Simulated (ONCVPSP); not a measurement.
# Pseudopotential generation for Ca (Z = 20): ONCV, PBE, scalar-relativistic.

Ca (Z = 20), optimised norm-conserving Vanderbilt (ONCV), made with ONCVPSP 4.0.1 (PBE, scalar-relativistic). Core [Ne], reference 3s2 3p6 4s1.75 (charge +0.25). Waves: 3s+4s: rc 1.90 bohr, ncon 3, nbas 7, qcut 8.3 1/bohr, 3 projectors, debl 1.7 Ha; 3p: rc 1.25 bohr, ncon 3, nbas 6, qcut 5.8 1/bohr, 2 projectors, debl 1.7 Ha; d scattering state at 0.03 Ha: rc 1.60 bohr, ncon 4, nbas 9, qcut 6.1 1/bohr, 2 projectors, debl 2.5 Ha. Local part: polynomial inside 0.80 bohr (lpopt 3, dvloc0 0 Ha). Core correction: polynomial model core, fcfact 0.7.

In the d channel the program set the typed energies aside and used 0.050, 2.550 Ha.

All-electron outer shells of the reference configuration (PBE, scalar-relativistic, ld1.x):

```tsv
shell	level (eV)	outermost node (bohr)	outermost maximum (bohr)
3s	-48.68	0.45	0.99
3p	-29.59	0.42	1.04
4s	-5.00	1.43	3.33
```

What the tests gave:

* Cutoffs needed: 19 Ha and 35 Ha (the cutoffs (Ha) at which the residual kinetic energy of the hardest occupied pseudo-wave falls to 1 and 0.1 mHa per electron) The cutoffs count occupied waves only; projector 2 of the d channel, the hardest unoccupied one, needs 87 Ha at the loose tolerance.
* Ghost test: no bound ghost flagged; GHOST(+) flagged for s at 378.7 eV
* Largest excitation error: -1.4 meV (all-electron minus pseudo) for 3s2 3p6 4s0, out of 4 test configurations
* rms error of d²Exc/dni dnj: 1.33 mHa without and 0.76 mHa with the model core

Generation and tests took about 4.3 s on one core of a shared server CPU.
